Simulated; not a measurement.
All-electron atom: Pa2+ in [Rn] 5f2 6d1.

Method: Dirac Kohn-Sham, PBE, spin-unpolarised, spherical densities, point nucleus; open shells fill j = l - 1/2 first; computed with a radial shooting solver on a logarithmic mesh with Libxc functionals.

Energy parts (eV):
total: -742908.23
kinetic: 906387.79
electron-nucleus: -1913100.38
Hartree: 276562.18
exchange-correlation: -12757.82

Orbitals (lengths in bohr, moments of r in powers of bohr; <r^-3> diverges for s and p1/2; r(max) is where P^2 peaks):
orbital  occ.  eigenvalue (eV)  <r^-3>      <r^2>    r(max)
1s1/2       2        -112806.3       -  0.0002695  0.008271
2s1/2       2        -20988.85       -   0.003980   0.04933
2p1/2       2        -20226.61       -   0.002751   0.03532
2p3/2       4        -16599.00   33950   0.003918   0.04413
3s1/2       2        -5286.405       -    0.02575    0.1392
3p1/2       2        -4941.294       -    0.02317    0.1290
3p3/2       4        -4107.873    8381    0.02932    0.1465
3d3/2       4        -3561.480    1489    0.02203    0.1128
3d5/2       6        -3391.520    1153    0.02367    0.1174
4s1/2       2        -1345.819       -     0.1198    0.3101
4p1/2       2        -1191.089       -     0.1198    0.3062
4p3/2       4        -975.0637    2195     0.1476    0.3404
4d3/2       4        -728.6474   364.8     0.1476    0.3284
4d5/2       6        -688.8246   275.1     0.1566    0.3383
4f5/2       6        -365.3297   67.23     0.1518    0.2888
4f7/2       8        -355.0654   63.01     0.1563    0.2931
5s1/2       2        -305.6756       -     0.5211    0.6473
5p1/2       2        -246.3112       -     0.5690    0.6673
5p3/2       4        -196.0863   508.3     0.7023    0.7391
5d3/2       4        -109.4933   69.00     0.9036    0.8027
5d5/2       6        -102.0939   51.31     0.9624    0.8265
5f5/2       2         -15.0922   5.003      2.906     1.103
5f7/2       0         -14.3756   4.543      3.088     1.126
6s1/2       2         -58.0163       -      2.555     1.387
6p1/2       2         -41.0916       -      3.216     1.519
6p3/2       4         -32.8988   80.04      4.132     1.711
6d3/2       1         -14.2457   6.032      8.706     2.298
6d5/2       0         -13.6104   4.387      9.382     2.388
7s1/2       0         -14.5352       -      14.47     3.283
7p1/2       0         -10.8463       -      20.08     3.868
7p3/2       0          -9.6270   12.50      24.44     4.321

The highest occupied level is 6d3/2 at -14.246 eV. The configuration is held as typed, so some empty levels lie below it. The density falls to 0.001 e/bohr^3 at r = 4.09 bohr.

Timing: the calculation behind this took 0.23 s of wall time on one thread (processor not recorded).
